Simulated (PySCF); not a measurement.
C3H9ClOSi, SMILES COC[Si@H](C)Cl. Atoms are numbered in the order given.

```xyz
15

C      2.8448    -1.0623    -0.4598
O      1.4739    -0.7646    -0.4578
C      0.9641    -0.4277     0.8124
Si    -0.8674     0.0040     0.6093
C     -1.7182    -1.2939    -0.4292
Cl    -1.0186     1.8586    -0.3421
H      3.4531    -0.2012    -0.1164
H      3.1351    -1.3102    -1.4912
H      3.0793    -1.9272     0.1939
H      1.5141     0.4251     1.2636
H      1.0636    -1.2752     1.5283
H     -1.4788     0.1516     1.9599
H     -2.7533    -1.0096    -0.6711
H     -1.1541    -1.4279    -1.3647
H     -1.7340    -2.2580     0.1057
```

Geometry: B3LYP-D3(BJ)/def2-SVP. The structure was generated by enumeration; whether it is a known compound was not checked. Other conformers were not sampled.

All values below come from PySCF with PBE0/def2-TZVP.

ESP charges are fitted to the potential on shells at 1.4 to 2.0 van der Waals radii. Atomic charges (e):

| atom | IAO | meta-Löwdin | ESP fit | Löwdin |
|---|---|---|---|---|
| C1 | -0.20 | -0.12 | -0.49 | -0.37 |
| O2 | -0.39 | -0.39 | -0.09 | 0.14 |
| C3 | -0.35 | -0.24 | ? | -0.46 |
| Si4 | 0.99 | 0.84 | ? | 0.00 |
| C5 | -0.74 | -0.61 | -0.61 | -0.46 |
| Cl6 | -0.34 | -0.32 | -0.20 | 0.19 |
| H7 | 0.12 | 0.10 | ? | 0.10 |
| H8 | 0.16 | 0.13 | ? | 0.12 |
| H9 | 0.12 | 0.09 | ? | 0.10 |
| H10 | 0.13 | 0.11 | 0.09 | 0.13 |
| H11 | 0.13 | 0.10 | 0.11 | 0.13 |
| H12 | -0.14 | -0.11 | ? | -0.03 |
| H13 | 0.17 | 0.14 | ? | 0.13 |
| H14 | 0.18 | 0.15 | ? | 0.14 |
| H15 | 0.16 | 0.13 | ? | 0.14 |

Problem. Fill in the missing entries. (An estimate is asked for; the answer gives what the named calculation found.)

Solution. 
- C3, ESP fit: -0.18
- Si4, ESP fit: 0.43
- H7, ESP fit: 0.17
- H8, ESP fit: 0.19
- H9, ESP fit: 0.15
- H12, ESP fit: -0.09
- H13, ESP fit: 0.18
- H14, ESP fit: 0.16
- H15, ESP fit: 0.18

Computed Mayer and Wiberg (Löwdin basis) orders of the bonds:
```
bond     Mayer  Wiberg
-------  -----  ------
C1–O2     1.00    1.53
O2–C3     0.96    1.49
C3–Si4    0.97    1.11
Si4–C5    1.02    1.23
Si4–Cl6   1.12    1.74
C1–H7     0.97    0.93
C1–H8     0.97    0.93
C1–H9     0.97    0.93
C3–H10    0.93    0.87
C3–H11    0.93    0.87
Si4–H12   0.94    0.90
C5–H13    0.95    0.90
C5–H14    0.94    0.89
C5–H15    0.94    0.89
```
